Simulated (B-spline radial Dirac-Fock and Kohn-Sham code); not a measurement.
## Ra⁴¹⁺: scattering cross sections and density moments

System: Ra⁴¹⁺, [Kr] 4d10 4f1.

Model: configuration-average Dirac-Fock orbitals. Program: a radial atomic solver.

| Item | Value |
| --- | --- |
| Sum of ⟨r⟩ | 9.635 bohr |
| Sum of ⟨r²⟩ | 2.996 bohr² |
| Sum of ⟨1/r⟩ | 662.88 per bohr |
| Langevin diamagnetic susceptibility | -2.37 × 10⁻⁶ cm³/mol |
| Lamb shielding (α²/3)Σ⟨1/r⟩ | 11770 ppm |

Coherent scattering is the Thomson cross section weighted by f₀², without anomalous dispersion; incoherent scattering is Klein-Nishina weighted by S. The Lamb formula is the non-relativistic shielding expression. Electron correlation is left out. A dash stands where the photon energy is too low for the impulse approximation behind that column.

| hν (keV) | coherent (b) | incoherent (b) | incoherent per electron (b) |
| --- | --- | --- | --- |
| 2 | 1452 | – | – |
| 5 | 1365 | – | – |
| 8.0478 | 1223 | – | – |
| 10 | 1120 | – | – |
| 17.4793 | 754.7 | 6.090 | 0.130 |
| 30 | 423.5 | 10.29 | 0.219 |
| 50 | 219.3 | 14.03 | 0.299 |
| 1000 | 1.146 | 9.729 | 0.207 |

Incoherent scattering overtakes coherent scattering between 50 and 1000 keV.

Values without a named source are computed, but for edge energies of neutral atoms, which are taken from tables.
